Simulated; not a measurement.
# Molecular dynamics of BrClH4Sn

input.yaml

```yaml
crystal:
  periodic: [false, false, false]
  atoms:
    - { symbol: Sn, position_ang: [-0.202827, 0.0, -0.14688] }
    - { symbol: Cl, position_ang: [0.013161, 0.0, 2.600518] }
    - { symbol: H, position_ang: [1.515307, 0.0, 0.011715] }
    - { symbol: H, position_ang: [-0.677624, 1.480274, -0.862549] }
    - { symbol: H, position_ang: [-0.677624, -1.480274, -0.862548] }
    - { symbol: Br, position_ang: [-2.812173, 0.0, 1.147891] }
    - { symbol: H, position_ang: [-1.438818, 0.0, 2.30975] }
basis:
  gaussian: { orbitals: def2-SVP }
hamiltonian:
  xc: b3lyp
md:
  timestep: 0.5
  n_steps: 200
  ensemble: nve
  temperature: 100.0
  initial_velocities: maxwell_boltzmann
  seed: 2567
```

Command:

```bash
$ dft run input.yaml --threads 2 --pin off --max-ram 3072MiB --backend cpu --events-out ev --progress --plain --runs-dir out
```

It starts at the highest image of a converged band, a first-order saddle point between two minima.

Output, in part (one step line in 3, the closing report, with atoms numbered from 0):

```
md step     0: t =     0.00 fs  T =   100.0 K  F+E_penalty+E_count = -88456.05183526 eV  E_kin = 0.064630 eV  conserved = -88455.98720526 eV  (25 SCF iters)
md step     3: t =     1.50 fs  T =    90.5 K  F+E_penalty+E_count = -88456.04566938 eV  E_kin = 0.058518 eV  conserved = -88455.98715176 eV  (29 SCF iters)
md step     6: t =     3.00 fs  T =    71.1 K  F+E_penalty+E_count = -88456.03304254 eV  E_kin = 0.045972 eV  conserved = -88455.98707058 eV  (24 SCF iters)
md step     9: t =     4.50 fs  T =    58.2 K  F+E_penalty+E_count = -88456.02464818 eV  E_kin = 0.037615 eV  conserved = -88455.98703297 eV  (24 SCF iters)
md step    12: t =     6.00 fs  T =    59.7 K  F+E_penalty+E_count = -88456.02562177 eV  E_kin = 0.038557 eV  conserved = -88455.98706460 eV  (23 SCF iters)
md step    15: t =     7.50 fs  T =    69.0 K  F+E_penalty+E_count = -88456.03174012 eV  E_kin = 0.044601 eV  conserved = -88455.98713949 eV  (23 SCF iters)
md step    18: t =     9.00 fs  T =    71.1 K  F+E_penalty+E_count = -88456.03316901 eV  E_kin = 0.045981 eV  conserved = -88455.98718837 eV  (23 SCF iters)
md step    21: t =    10.50 fs  T =    57.0 K  F+E_penalty+E_count = -88456.02397380 eV  E_kin = 0.036827 eV  conserved = -88455.98714695 eV  (23 SCF iters)
md step    24: t =    12.00 fs  T =    35.7 K  F+E_penalty+E_count = -88456.01009697 eV  E_kin = 0.023052 eV  conserved = -88455.98704542 eV  (22 SCF iters)
md step    27: t =    13.50 fs  T =    27.4 K  F+E_penalty+E_count = -88456.00469503 eV  E_kin = 0.017685 eV  conserved = -88455.98700977 eV  (20 SCF iters)
md step    30: t =    15.00 fs  T =    39.0 K  F+E_penalty+E_count = -88456.01226693 eV  E_kin = 0.025178 eV  conserved = -88455.98708919 eV  (23 SCF iters)
md step    33: t =    16.50 fs  T =    55.0 K  F+E_penalty+E_count = -88456.02269327 eV  E_kin = 0.035516 eV  conserved = -88455.98717738 eV  (22 SCF iters)
md step    36: t =    18.00 fs  T =    57.4 K  F+E_penalty+E_count = -88456.02426498 eV  E_kin = 0.037089 eV  conserved = -88455.98717624 eV  (23 SCF iters)
md step    39: t =    19.50 fs  T =    45.5 K  F+E_penalty+E_count = -88456.01650888 eV  E_kin = 0.029404 eV  conserved = -88455.98710532 eV  (23 SCF iters)
md step    42: t =    21.00 fs  T =    33.2 K  F+E_penalty+E_count = -88456.00848310 eV  E_kin = 0.021443 eV  conserved = -88455.98704001 eV  (24 SCF iters)
md step    45: t =    22.50 fs  T =    33.8 K  F+E_penalty+E_count = -88456.00889156 eV  E_kin = 0.021857 eV  conserved = -88455.98703452 eV  (23 SCF iters)
md step    48: t =    24.00 fs  T =    48.5 K  F+E_penalty+E_count = -88456.01846360 eV  E_kin = 0.031370 eV  conserved = -88455.98709409 eV  (23 SCF iters)
md step    51: t =    25.50 fs  T =    65.0 K  F+E_penalty+E_count = -88456.02919733 eV  E_kin = 0.042025 eV  conserved = -88455.98717276 eV  (23 SCF iters)
md step    54: t =    27.00 fs  T =    67.6 K  F+E_penalty+E_count = -88456.03091350 eV  E_kin = 0.043721 eV  conserved = -88455.98719259 eV  (23 SCF iters)
md step    57: t =    28.50 fs  T =    53.4 K  F+E_penalty+E_count = -88456.02161138 eV  E_kin = 0.034496 eV  conserved = -88455.98711555 eV  (23 SCF iters)
md step    60: t =    30.00 fs  T =    38.1 K  F+E_penalty+E_count = -88456.01165173 eV  E_kin = 0.024630 eV  conserved = -88455.98702218 eV  (23 SCF iters)
md step    63: t =    31.50 fs  T =    40.2 K  F+E_penalty+E_count = -88456.01299321 eV  E_kin = 0.025960 eV  conserved = -88455.98703355 eV  (25 SCF iters)
md step    66: t =    33.00 fs  T =    57.4 K  F+E_penalty+E_count = -88456.02424276 eV  E_kin = 0.037112 eV  conserved = -88455.98713124 eV  (23 SCF iters)
md step    69: t =    34.50 fs  T =    70.6 K  F+E_penalty+E_count = -88456.03282940 eV  E_kin = 0.045640 eV  conserved = -88455.98718958 eV  (23 SCF iters)
md step    72: t =    36.00 fs  T =    67.3 K  F+E_penalty+E_count = -88456.03067596 eV  E_kin = 0.043521 eV  conserved = -88455.98715516 eV  (22 SCF iters)
md step    75: t =    37.50 fs  T =    53.7 K  F+E_penalty+E_count = -88456.02180109 eV  E_kin = 0.034723 eV  conserved = -88455.98707788 eV  (23 SCF iters)
md step    78: t =    39.00 fs  T =    45.3 K  F+E_penalty+E_count = -88456.01632744 eV  E_kin = 0.029297 eV  conserved = -88455.98703049 eV  (23 SCF iters)
md step    81: t =    40.50 fs  T =    51.9 K  F+E_penalty+E_count = -88456.02062016 eV  E_kin = 0.033569 eV  conserved = -88455.98705117 eV  (23 SCF iters)
md step    84: t =    42.00 fs  T =    69.2 K  F+E_penalty+E_count = -88456.03185830 eV  E_kin = 0.044732 eV  conserved = -88455.98712667 eV  (23 SCF iters)
md step    87: t =    43.50 fs  T =    81.7 K  F+E_penalty+E_count = -88456.04001764 eV  E_kin = 0.052825 eV  conserved = -88455.98719292 eV  (23 SCF iters)
md step    90: t =    45.00 fs  T =    76.7 K  F+E_penalty+E_count = -88456.03675635 eV  E_kin = 0.049582 eV  conserved = -88455.98717428 eV  (24 SCF iters)
md step    93: t =    46.50 fs  T =    58.8 K  F+E_penalty+E_count = -88456.02508034 eV  E_kin = 0.038005 eV  conserved = -88455.98707578 eV  (24 SCF iters)
md step    96: t =    48.00 fs  T =    47.7 K  F+E_penalty+E_count = -88456.01787236 eV  E_kin = 0.030856 eV  conserved = -88455.98701621 eV  (24 SCF iters)
md step    99: t =    49.50 fs  T =    55.2 K  F+E_penalty+E_count = -88456.02273643 eV  E_kin = 0.035663 eV  conserved = -88455.98707317 eV  (24 SCF iters)
md step   102: t =    51.00 fs  T =    70.2 K  F+E_penalty+E_count = -88456.03254677 eV  E_kin = 0.045384 eV  conserved = -88455.98716262 eV  (23 SCF iters)
md step   105: t =    52.50 fs  T =    75.0 K  F+E_penalty+E_count = -88456.03562857 eV  E_kin = 0.048453 eV  conserved = -88455.98717510 eV  (23 SCF iters)
md step   108: t =    54.00 fs  T =    66.1 K  F+E_penalty+E_count = -88456.02982648 eV  E_kin = 0.042716 eV  conserved = -88455.98711041 eV  (23 SCF iters)
md step   111: t =    55.50 fs  T =    56.2 K  F+E_penalty+E_count = -88456.02334309 eV  E_kin = 0.036304 eV  conserved = -88455.98703877 eV  (23 SCF iters)
md step   114: t =    57.00 fs  T =    59.9 K  F+E_penalty+E_count = -88456.02570341 eV  E_kin = 0.038683 eV  conserved = -88455.98702065 eV  (22 SCF iters)
md step   117: t =    58.50 fs  T =    80.9 K  F+E_penalty+E_count = -88456.03934302 eV  E_kin = 0.052272 eV  conserved = -88455.98707054 eV  (23 SCF iters)
md step   120: t =    60.00 fs  T =   108.9 K  F+E_penalty+E_count = -88456.05755928 eV  E_kin = 0.070410 eV  conserved = -88455.98714959 eV  (22 SCF iters)
md step   123: t =    61.50 fs  T =   128.2 K  F+E_penalty+E_count = -88456.07001962 eV  E_kin = 0.082838 eV  conserved = -88455.98718165 eV  (23 SCF iters)
md step   126: t =    63.00 fs  T =   132.7 K  F+E_penalty+E_count = -88456.07289077 eV  E_kin = 0.085769 eV  conserved = -88455.98712161 eV  (23 SCF iters)
md step   129: t =    64.50 fs  T =   134.8 K  F+E_penalty+E_count = -88456.07412470 eV  E_kin = 0.087089 eV  conserved = -88455.98703569 eV  (22 SCF iters)
md step   132: t =    66.00 fs  T =   150.9 K  F+E_penalty+E_count = -88456.08456655 eV  E_kin = 0.097526 eV  conserved = -88455.98704029 eV  (23 SCF iters)
md step   135: t =    67.50 fs  T =   180.2 K  F+E_penalty+E_count = -88456.10361507 eV  E_kin = 0.116485 eV  conserved = -88455.98712983 eV  (23 SCF iters)
md step   138: t =    69.00 fs  T =   205.2 K  F+E_penalty+E_count = -88456.11983245 eV  E_kin = 0.132642 eV  conserved = -88455.98719071 eV  (29 SCF iters)
md step   141: t =    70.50 fs  T =   213.4 K  F+E_penalty+E_count = -88456.12510580 eV  E_kin = 0.137942 eV  conserved = -88455.98716360 eV  (23 SCF iters)
md step   144: t =    72.00 fs  T =   209.9 K  F+E_penalty+E_count = -88456.12276259 eV  E_kin = 0.135674 eV  conserved = -88455.98708822 eV  (23 SCF iters)
md step   147: t =    73.50 fs  T =   210.2 K  F+E_penalty+E_count = -88456.12285702 eV  E_kin = 0.135822 eV  conserved = -88455.98703507 eV  (22 SCF iters)
md step   150: t =    75.00 fs  T =   225.3 K  F+E_penalty+E_count = -88456.13268344 eV  E_kin = 0.145639 eV  conserved = -88455.98704479 eV  (23 SCF iters)
md step   153: t =    76.50 fs  T =   253.6 K  F+E_penalty+E_count = -88456.15100955 eV  E_kin = 0.163902 eV  conserved = -88455.98710782 eV  (22 SCF iters)
md step   156: t =    78.00 fs  T =   282.0 K  F+E_penalty+E_count = -88456.16945669 eV  E_kin = 0.182289 eV  conserved = -88455.98716794 eV  (23 SCF iters)
md step   159: t =    79.50 fs  T =   298.9 K  F+E_penalty+E_count = -88456.18031638 eV  E_kin = 0.193159 eV  conserved = -88455.98715694 eV  (23 SCF iters)
md step   162: t =    81.00 fs  T =   306.8 K  F+E_penalty+E_count = -88456.18537176 eV  E_kin = 0.198299 eV  conserved = -88455.98707258 eV  (23 SCF iters)
md step   165: t =    82.50 fs  T =   322.6 K  F+E_penalty+E_count = -88456.19553112 eV  E_kin = 0.208517 eV  conserved = -88455.98701363 eV  (23 SCF iters)
md step   168: t =    84.00 fs  T =   357.7 K  F+E_penalty+E_count = -88456.21825208 eV  E_kin = 0.231198 eV  conserved = -88455.98705455 eV  (23 SCF iters)
md step   171: t =    85.50 fs  T =   404.3 K  F+E_penalty+E_count = -88456.24845546 eV  E_kin = 0.261321 eV  conserved = -88455.98713413 eV  (23 SCF iters)
md step   174: t =    87.00 fs  T =   446.6 K  F+E_penalty+E_count = -88456.27579720 eV  E_kin = 0.288636 eV  conserved = -88455.98716115 eV  (29 SCF iters)
md step   177: t =    88.50 fs  T =   478.5 K  F+E_penalty+E_count = -88456.29636937 eV  E_kin = 0.309243 eV  conserved = -88455.98712588 eV  (23 SCF iters)
md step   180: t =    90.00 fs  T =   507.0 K  F+E_penalty+E_count = -88456.31472041 eV  E_kin = 0.327651 eV  conserved = -88455.98706977 eV  (23 SCF iters)
md step   183: t =    91.50 fs  T =   543.9 K  F+E_penalty+E_count = -88456.33855169 eV  E_kin = 0.351515 eV  conserved = -88455.98703632 eV  (23 SCF iters)
md step   186: t =    93.00 fs  T =   596.3 K  F+E_penalty+E_count = -88456.37243777 eV  E_kin = 0.385381 eV  conserved = -88455.98705685 eV  (22 SCF iters)
md step   189: t =    94.50 fs  T =   659.7 K  F+E_penalty+E_count = -88456.41350603 eV  E_kin = 0.426380 eV  conserved = -88455.98712562 eV  (22 SCF iters)
md step   192: t =    96.00 fs  T =   720.2 K  F+E_penalty+E_count = -88456.45263015 eV  E_kin = 0.465452 eV  conserved = -88455.98717857 eV  (22 SCF iters)
md step   195: t =    97.50 fs  T =   767.4 K  F+E_penalty+E_count = -88456.48309543 eV  E_kin = 0.495945 eV  conserved = -88455.98714996 eV  (22 SCF iters)
md step   198: t =    99.00 fs  T =   808.1 K  F+E_penalty+E_count = -88456.50933848 eV  E_kin = 0.522278 eV  conserved = -88455.98706016 eV  (22 SCF iters)
md step   200: t =   100.00 fs  T =   840.4 K  F+E_penalty+E_count = -88456.53017579 eV  E_kin = 0.543142 eV  conserved = -88455.98703335 eV  (25 SCF iters)
Total energy: -88456.53044072 eV, -3250.7175357068 hartree
Atom 0 at    -0.293644    -0.002802    -0.193357 Å, force    -1.135989    -0.606793    -0.093122 eV/Å
Atom 1 at     0.072052     0.041382     2.893566 Å, force     0.575341     0.146478     0.828108 eV/Å
Atom 2 at     1.026339    -0.905230     0.365740 Å, force     0.090557    -0.080927     0.103503 eV/Å
Atom 3 at    -0.086070     1.631974    -0.436565 Å, force     0.188420     0.622857     0.009110 eV/Å
Atom 4 at    -0.848624    -0.811234    -1.594372 Å, force    -0.089803     0.010096    -0.210989 eV/Å
Atom 5 at    -2.705192    -0.014406     1.079648 Å, force     0.597550    -0.093282    -0.561008 eV/Å
Atom 6 at    -1.226496     0.101020     2.838677 Å, force    -0.226076     0.001572    -0.075601 eV/Å
Dipole moment:     0.409135     0.046678    -0.215549 e Å
```

All steps were run. The conserved energy stayed within 0.029 meV per atom of its start (net change 0.025 meV per atom), so the integration is sound. The kinetic energy rose, since the run started high on the potential surface and went downhill. It ends in pieces (BrH3Sn + ClH), so much of that is their flight and rotation, not heat. A run of 0.1 ps of so small a system gives no equilibrium averages. The orbitals stay closed-shell, which can raise the energy where a bond breaks towards radicals; this wasn't checked here.

Between its relaxed ends the band would form Sn1–Br6, Cl2–H7 and break Sn1–Cl2, Br6–H7. These pairs go: Sn1–Br6 2.91 → 2.73 Å, Cl2–H7 1.48 → 1.30 Å, Sn1–Cl2 2.76 → 3.11 Å, Br6–H7 1.80 → 2.30 Å. In the last frame they stand as after the step (other bonds may differ from the relaxed reactants and products). It ends as BrH3Sn + ClH. Pairs count as bonded within 1.25 times the sum of covalent radii (0.12 Å more for H–H).

Last frame:

```xyz
7
Properties=species:S:1:pos:R:3
Sn -0.294 -0.003 -0.193
Cl 0.072 0.041 2.894
H 1.026 -0.905 0.366
H -0.086 1.632 -0.437
H -0.849 -0.811 -1.594
Br -2.705 -0.014 1.080
H -1.226 0.101 2.839
```

Time of the run: 8 min on 2 threads of Arm Neoverse V2 (shared host), peak memory 0.23 GiB.
